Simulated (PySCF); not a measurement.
Choosing a molecule for a target property.

Species are written as SMILES; each is one conformer at its optimised geometry, gas phase, non-relativistic unless stated; the electronic structure was computed with PySCF and density fitting.

The conformers computed, where there is a choice (atom-mapped SMILES and torsion angles):
- `[CH3:1][CH2:2][O:3][C:4]1=[CH:5][O:6][BH2-:7][O+:8]=[CH:9]1`: C1–C2–O3–C4 178°, C2–O3–C4–C5 164°
- `[OH:1][B:2]([OH:3])[Br:4]`: H–O1–B2–O3 0°, H–O3–B2–O1 180°
- `[CH3:1][O:2][CH2:3][CH:4]([SiH3:5])[SiH3:6]`: C1–O2–C3–C4 176°, O2–C3–C4–Si5 -46°

**Question.** Wanted: HOMO–LUMO gap below 10.04 eV (CAM-B3LYP/def2-SVPD) and electronic spatial extent ⟨r²⟩ about the centre of nuclear charge above 1400 bohr² (CAM-B3LYP/def2-SVPD), at PBE0-D3(BJ)/def2-SVP geometries. Which candidate meets both?
A. `OB(O)Br` (BBrH2O2)
B. `COCC([SiH3])[SiH3]` (C3H12OSi2)
C. `FPF` (F2HP)
D. `C1O[BH2-][O+]=CC=1OCC` (C5H9BO3)

**Answer.** D. Computed values:
```csv
species,HOMO–LUMO gap,electronic spatial extent ⟨r²⟩ about the centre of nuclear charge
C1O[BH2-][O+]=CC=1OCC (C5H9BO3),6.58 eV,1460 bohr²
FPF (F2HP),9.98 eV,191 bohr²
OB(O)Br (BBrH2O2),10.10 eV,486 bohr²
COCC([SiH3])[SiH3] (C3H12OSi2),10.25 eV,1254 bohr²
```

**Question.** Wanted: HOMO energy above -8.6 eV (CAM-B3LYP/def2-SVPD) and static isotropic polarisability above 40 au (CAM-B3LYP/def2-SVPD), at PBE0-D3(BJ)/def2-SVP geometries. Which candidate meets both?
A. `C1O[BH2-][O+]=CC=1OCC` (C5H9BO3)
B. `COCC([SiH3])[SiH3]` (C3H12OSi2)
C. `OB(O)Br` (BBrH2O2)
D. `FPF` (F2HP)

**Answer.** A. Computed values:
| species | HOMO energy | static isotropic polarisability |
| --- | --- | --- |
| OB(O)Br (BBrH2O2) | -9.83 eV | 43.7 au |
| FPF (F2HP) | -9.65 eV | 26.9 au |
| COCC([SiH3])[SiH3] (C3H12OSi2) | -9.18 eV | 98.3 au |
| C1O[BH2-][O+]=CC=1OCC (C5H9BO3) | -7.95 eV | 87.6 au |

Run times: 4 timed runs behind this (TDDFT CAM-B3LYP/def2-SVPD; inputs of 4 to 18 atoms) took 3.3 s to 8.6 min of wall time each, on one thread of Intel Xeon at 2.5 GHz (where recorded). Some hosts were shared with other jobs, which can slow a run.
